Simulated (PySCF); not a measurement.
Gas-phase reaction: 4 CF3Br + 2 C = 2 Br2 + 3 C2F4

Energies from PySCF, thermal terms from the rigid-rotor harmonic-oscillator model, ideal gas at 1 bar. † marks an energy on the PBE0/def2-TZVP geometry and frequencies; other levels use their own. 6-31G* has spherical d functions here. Open shells (unrestricted): C (multiplicity 3); the rest are closed-shell singlets. Spin-orbit splitting is ignored; it lowers the true energy and changes the entropy of C. Br: all electrons, no relativistic terms.

PBE/def2-SVP gives ΔH°(298 K) = -911 kJ.

What do M06-2X/def2-TZVP†, HF/6-31G*, LDA/def2-TZVP† give?

M06-2X/def2-TZVP†: -801 kJ; HF/6-31G*: -369 kJ; LDA/def2-TZVP†: -1016 kJ. For scale, ΔH°(298 K) is -911 kJ at this level, -780 kJ at ωB97M-V/def2-TZVP†, and runs from -1518 to -369 kJ over the 20 levels computed († marks an energy on the PBE0/def2-TZVP geometry).
